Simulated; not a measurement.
Reactions of C2H10Si3, SMILES `[SiH3]CC1[SiH2][SiH2]1`.

Gas-phase electronic energies from the program, PBE0-D4/def2-TZVP geometries. CBS: MP2 limit from def2 TZ/QZ plus the TZ coupled-cluster correction, frozen cores. This one scheme is used for every species. DFT in def2-TZVPP. def2 core potentials past Kr. For Ga, Sc, Te outer-core shells are correlated without core-valence functions, which leaves a few kJ/mol of doubt a bond. Scalar relativity is left out up to krypton. Each species was taken in one conformer, which may not be the lowest.

| reaction | ωB97X-V (kcal/mol) | CCSD(T)/CBS(def2) (kcal/mol) |
| --- | --- | --- |
| `[SiH3]CC1[SiH2][SiH2]1` + `[CH3][AlH][TeH]` → `[CH3][AlH][Te][SiH3]` + `CC1[SiH2][SiH2]1` | -16.1 | -16.9 |
| `[SiH3]CC1[SiH2][SiH2]1` + `O[SiH2]O` → `O[SiH2]OC[SiH3]` + `C1[SiH2][SiH2]1` | 13.6 | 15.9 |
| `[SiH3]CC1[SiH2][SiH2]1` + `[SH][GaH2]` → `[SiH3]C[S][GaH2]` + `C1[SiH2][SiH2]1` | 1.1 | 0.8 |
| `[SiH3]CC1[SiH2][SiH2]1` + CH₃SH → `CSC1[SiH2][SiH2]1` + `C[SiH3]` | -5.3 | -5.8 |
| `[SiH3]CC1[SiH2][SiH2]1` + `[NH2][Sc]([OH])[OH]` → `[NH2][Sc]([OH])[O][SiH3]` + `CC1[SiH2][SiH2]1` | -28.1 | -28.6 |
| `[SiH3]CC1[SiH2][SiH2]1` + `N=CO` → `O/C=N/[SiH3]` + `CC1[SiH2][SiH2]1` | -12.9 | -12.5 |
| `[SiH3]CC1[SiH2][SiH2]1` + `BN[SiH2]Cl` → `BN([SiH3])[SiH2]Cl` + `CC1[SiH2][SiH2]1` | -10.8 | -11.2 |
| `[SiH3]CC1[SiH2][SiH2]1` + `CO[SiH2]Cl` → `[SiH3]CO[SiH2]Cl` + `CC1[SiH2][SiH2]1` | 2.5 | 2.9 |
| `[SiH3]CC1[SiH2][SiH2]1` + `NC(O)(F)F` → `NC(F)(F)O[SiH3]` + `CC1[SiH2][SiH2]1` | -21.9 | -21.5 |

Largest T1 diagnostic: 0.016, for `[NH2][Sc]([OH])[OH]`.

Wall-clock times of runs on species here (5 to 15 atoms): PBE0-D4/def2-TZVPP single point (22 runs), 0.35 to 6 s each on 2 to 4 threads, plus one NVIDIA H100 GPU for 2 of the runs; CCSD(T)/def2-TZVPP single point (22 runs), 1.4 s to 5.2 min each on 2 to 4 threads, plus one NVIDIA H100 GPU for 3 of the runs. They ran on various AMD EPYC, Arm Neoverse and Intel Xeon processors (where recorded). Some hosts and some GPUs were shared with other jobs. The program was a development build.
